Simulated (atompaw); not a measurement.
**LDA (PW92) PAW (atompaw) dataset for phosphorus, scalar-relativistic all-electron reference.**

atompaw 4.2.0.5 was run on this input:

```
P 15
LDA-PW scalarrelativistic loggrid 1500 logderivrange -3 5 201
3 3 0 0 0 0
3 1 3
0 0 0
c
c
v
c
v
2
1.80 1.70 1.50 0.90
y
-0.6
n
y
2
n
y
-0.05
y
1.85
n
custom rrkj vanderbiltortho besselshape
3 -0.5 troulliermartins
1.80
1.80
1.80
1.80
1.80
1.80
PWSCFOUT
UPFDX 0.0125d0 UPFXMIN -7.d0 UPFZMESH 15.d0
END
```

Command:

```bash
atompaw < P.input > P.log
```

Output (summary file):

```
Completed calculations for P (AE)

 Exchange-correlation type: LDA, Perdew-Wang correlation

 Radial integration grid is logarithmic
 r0 =   5.3031253E-04 h =   7.9546880E-03   n =      1500 rmax =   8.0000000E+01

 Scalar relativistic calculation

 AEatom converged in  31 iterations
   nz     =  15.00
   delta  =       1.373958260513E-17

 All Electron Orbital energies:
  n  l      occupancy      energy
  1  0      2.0000000E+00 -1.5258774E+02
  2  0      2.0000000E+00 -1.2726061E+01
  3  0      2.0000000E+00 -1.0301975E+00
  2  1      6.0000000E+00 -9.1518711E+00
  3  1      3.0000000E+00 -4.1135422E-01

 Total energy
   Total                    :     -681.57707891996654

 ---
 Completed calculations for P (SC)

 Exchange-correlation type: LDA, Perdew-Wang correlation

 Radial integration grid is logarithmic
 r0 =   5.3031253E-04 h =   7.9546880E-03   n =      1500 rmax =   8.0000000E+01

 Scalar relativistic calculation

 SCatom converged in   1 iterations
   nz     =  15.00
   delta  =       3.145853800764E-17

 Valence Electron Orbital energies:
  n  l      occupancy      energy
   3  0      2.0000000E+00 -1.0301975E+00
   3  1      3.0000000E+00 -4.1135422E-01

 Total energy
   Total                    :     -681.57707892030896
   Valence                  :      -52.82387543871084

 PAW parameters:
       lmax =            2
         rc =    1.8135920031393558
        irc =         1024
   rc_shape =    1.7017424446380727
    rc_vloc =    1.5102767012112630
    rc_core =   0.90032486873919482
   Vloc: Norm-conserving Troullier-Martins with l= 3;e=  -5.0000E-01
   Projector type: RRKJ pseudization + Vanderbilt ortho.
   Bessel compensation charge shape zeroed at   1.7017E+00

 Number of basis functions     6
 No.   n  nodes  l      Energy         Cp coeff         Occ
  1    3    2    0   -0.1030197E+01  0.6956996E+03  0.2000000E+01
  2  999    3    0   -0.6000000E+00  0.2759544E+03  0.0000000E+00
  3    3    1    1   -0.4113542E+00  0.6072026E+02  0.3000000E+01
  4  999    2    1    0.2000000E+01  0.2108427E+01  0.0000000E+00
  5  999    0    2   -0.5000000E-01  0.2364338E+03  0.0000000E+00
  6  999    1    2    0.1850000E+01  0.3678876E+02  0.0000000E+00

 Eigenvalues of overlap operator (in the basis of projectors):
    1        1.48414321E-01
    2        2.71091957E-01
    3        9.68659069E-01
    4        5.73849263E+01
    5        1.17770759E+03
    6        2.92224284E+04

 Orbital leakage outside PAW augmentation regions
   orb  is_core?  %out_of_sphere
   1 0    T           0.00
   2 0    T           0.02
   3 0    F          48.67
   2 1    T           0.04
   3 1    F          66.86

 Summary of PAW energies
   Total valence energy     :    -52.82389251685697
   Smooth energy            :      3.33521338279044
   One center               :    -56.15910589964740
   Smooth kinetic           :      4.98211506047458
   Vloc energy              :     -1.27030409111664
   Smooth exch-corr         :     -9.62150614279744
   One-center xc            :    -34.05828495132766
```

The run took about 1.3 s on one core of a shared server CPU.
